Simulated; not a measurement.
All-electron atom: the uranium ion U+ in [Xe] 4f14 5d10 5f4 6s1 6p6 7s2 (not the ground configuration). Method: Dirac Kohn-Sham, PBE, spin-unpolarised, spherical densities, finite nucleus; open shells are shared between the two j in proportion to 2j + 1; Fermi nuclear charge, rms radius 5.8571 fm; computed with a radial shooting solver on a logarithmic mesh with Libxc functionals.

Normalised radial functions P(r) = r R(r) (large component), r in bohr:

r	5d5/2	6s1/2
0.002269	0.0002	0.1041
0.003125	0.0004	0.1184
0.004269	0.0009	0.1280
0.00588	0.0022	0.1283
0.008032	0.0051	0.1125
0.01106	0.0119	0.0722
0.01511	0.0263	0.0051
0.02081	0.0565	-0.0855
0.02843	0.1122	-0.1676
0.03915	0.2078	-0.1914
0.05392	0.3392	-0.0960
0.07366	0.4565	0.1036
0.1014	0.4511	0.2678
0.1386	0.1932	0.1697
0.1908	-0.3043	-0.1934
0.2607	-0.6695	-0.3771
0.3591	-0.4432	0.0000
0.4905	0.3578	0.5097
0.6755	1.1067	0.3420
0.9303	1.1634	-0.4722
1.271	0.7040	-0.9849
1.75	0.2511	-0.8021
2.391	0.0521	-0.3569
3.293	0.0051	-0.0833
4.498	0.0002	-0.0098
6.195	0.0000	-0.0004
8.463	0.0000	0.0000
11.65	0.0000	0.0000

5d5/2: eigenvalue -102.29 eV, 2 radial nodes at r = 0.159, 0.433 bohr, <r> = 0.898 bohr, 90 % of the charge inside 1.31 bohr. 6s1/2: eigenvalue -54.982 eV, 5 radial nodes at r = 0.0154, 0.0634, 0.163, 0.359, 0.781 bohr, <r> = 1.48 bohr, 90 % of the charge inside 2.09 bohr.

The calculation behind this took 0.22 s of wall time on one thread (processor not recorded).
